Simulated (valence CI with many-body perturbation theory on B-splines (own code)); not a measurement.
**Sensitivity of CI+MBPT for Zn XVIII**

Computed by configuration interaction combined with many-body perturbation theory (CI+MBPT): three valence electrons over a frozen Dirac-Fock core [Ne], a basis of 6 s, 6 p, 5 d, 3 f, 1 g functions for each j, with the one-electron correlation potential Σ1 (screened to all orders), the two-electron term Σ2, the three-electron term Σ3, Breit, model QED; selected single and double excitations, second order for the rest, scaled by the run's own slope (own B-spline code, finite nucleus).

No measured levels were compared; by estimate levels of excited configurations hold to 0.05 to 0.15 % of their energy, terms of the ground configuration to about 0.5 %.

The reference run has the lowest level 3s2.3p 2P°_1/2 and an ionisation energy of 617.620 eV. Its largest variational space holds 2933 state functions.

Names give the largest LS component (configuration and term), which can be under half, so a name can repeat, a term be missing and a line seem to break the LS rules; names also repeat where a configuration has a term twice.

Changed runs:
A. orbitals per symmetry with explicit Σ2 and valence Breit (the others get mean screening factors) 5 → 4; core polarisation of operators on → off
B. size limit of the variational space 10000 → 1500
C. core polarisation of operators on → off
D. Davidson iteration limit 60 → 2 (bad on purpose)

Excitation energies of the reference run in cm⁻¹, and shifts in cm⁻¹:

```csv
Level,Reference,A,B,C,D
3s2.3p 2P°_3/2,39496,+1.1,-0.3,0,0
3s.3p2 4P_1/2,295110,-3.7,0,0,0
3s.3p2 4P_3/2,312947,-2.9,0,0,0
3s.3p2 4P_5/2,331372,-3.3,+0.3,0,0
3s.3p2 2D_3/2,398462,-1.2,-0.5,0,0
3s.3p2 2D_5/2,405819,-1.3,-0.6,0,0
3s.3p2 2S_1/2,473129,-3.3,0,0,0
3s.3p2 2P_1/2,513906,-2.1,0,0,0
3s.3p2 2P_3/2,524893,-3.1,-1.4,0,0
3s2.3d 2D_3/2,609627,+5.7,-1.9,0,0
3s2.3d 2D_5/2,614628,+5.9,-2.4,0,0
3p3 2D°_3/2,752710,-5.9,-0.3,0,0
Ionisation energy (eV),617.620,+0.0022,0,0,0
```

No effect on these energies: C.

Run D: The Davidson iterations stopped at their limit.

Run times: 5 timed runs behind this (1 unconverged or failed) lasted 5.8 to 7.7 s of wall time each (median 7.4 s), on one thread of Intel Xeon 6975P-C (Granite Rapids). The hosts were shared, so the times are rough.
